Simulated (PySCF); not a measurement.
## CrCp(SiH3)(CO)3: computed shieldings and shifts

CrCp(SiH3)(CO)3, C8H8CrO3Si, point group C1.

Cartesian coordinates in Å; atom numbers follow the order of the lines, from 1:
```xyz
21

Cr   -0.3928    0.0020   -0.2861
C    -1.3056   -0.7030    1.5374
C    -1.2719    0.7239    1.5462
C     0.0868    1.1292    1.5054
C     0.8949   -0.0416    1.4721
C     0.0318   -1.1719    1.4932
H    -2.1996   -1.3240    1.5642
H    -2.1349    1.3871    1.5802
H     0.4500    2.1558    1.4990
H     1.9840   -0.0683    1.4862
H     0.3472   -2.2141    1.4755
Si    1.8357    0.0257   -1.2894
H     2.6244   -1.1858   -0.8823
H     2.6183    1.2128   -0.8068
H     1.8555    0.0710   -2.7846
C    -0.1890    1.5076   -1.2888
O    -0.1033    2.4920   -1.8814
C    -2.0298   -0.0082   -1.0897
O    -3.0704   -0.0145   -1.5759
C    -0.1613   -1.4906   -1.3025
O    -0.0568   -2.4692   -1.9014
```

GIAO calculations in PySCF 2.14.0 with density-fitted response routines on the PBE0-D3(BJ)/def2-SVP structure: isolated species, non-relativistic, equivalent atoms averaged; basis pcSseg-1 (pcSseg-2 on Cr).

Task: Give the isotropic shieldings (ppm) with B3LYP, PBE, PBE0.

Result: 
```
             atoms                             environment   B3LYP     PBE    PBE0
               Cr1                    Cr bonded to 8 C, Si    -979    -502    -963
              Si12               silicon bonded to Cr, 3 H   370.8   379.7   390.7
               O19                      oxygen bonded to C  -122.4  -107.3  -119.9
           O17/O21                      oxygen bonded to C  -115.7  -104.1  -113.5
               C18                  carbon bonded to Cr, O   -75.0   -56.2   -68.8
           C16/C20                  carbon bonded to Cr, O   -66.6   -48.4   -60.4
    C2/C3/C4/C5/C6             carbon bonded to 2 C, Cr, H    87.1    88.1    93.8
  H7/H8/H9/H10/H11  hydrogen on a carbon bonded to 2 C, Cr   27.03   26.72   26.87
       H13/H14/H15      hydrogen on a silicon bonded to Cr   27.29   26.96   27.10
HOMO–LUMO gap (eV)                                       –    5.54    3.71    6.01
```

Task: And the chemical shifts, against references computed in the same way?

Result: 
```tsv
atoms	nucleus, reference	B3LYP	PBE	PBE0
Cr1	53Cr, CrO4 2-	-1863	-1862	-1930
Si12	29Si, TMS	-32.9	-45.1	-38.7
O19	17O, H2O	456.4	441.9	454.5
O17/O21	17O, H2O	449.7	438.7	448.1
C18	13C, TMS	254.3	236.3	253.2
C16/C20	13C, TMS	245.8	228.4	244.8
C2/C3/C4/C5/C6	13C, TMS	92.2	91.9	90.6
H7/H8/H9/H10/H11	1H, TMS	4.35	4.47	4.40
H13/H14/H15	1H, TMS	4.09	4.24	4.17
```

Task: Which part of the shielding of Cr1 depends on the functional?

Result: Diamagnetic: B3LYP 1835, PBE 1836, PBE0 1837 ppm; paramagnetic: B3LYP -2814, PBE -2337, PBE0 -2800 ppm. The diamagnetic part, set mainly by inner electrons, hardly moves; the paramagnetic part goes with low-lying magnetically allowed excitations and carries the spread.

Unscaled 17O shifts of doubly bonded oxygen tend to come out too high, by tens of ppm or more. Experimental scales use liquid or dissolved standards, which lie at an offset from isolated H2O (liquid H2O: subtract about 36 ppm).

Wall-clock times with 21 atoms in the input: B3LYP/pcSseg-1 Cr:pcSseg-2 NMR shielding, 80 s; PBE0/pcSseg-1 Cr:pcSseg-2 NMR shielding, 1.8 min; PBE/pcSseg-1 Cr:pcSseg-2 NMR shielding, 2.4 min. They ran on 2 threads of Intel Xeon Platinum 8124M. Each time covers all that its run computed. The hosts were shared with other jobs, which can slow a run.
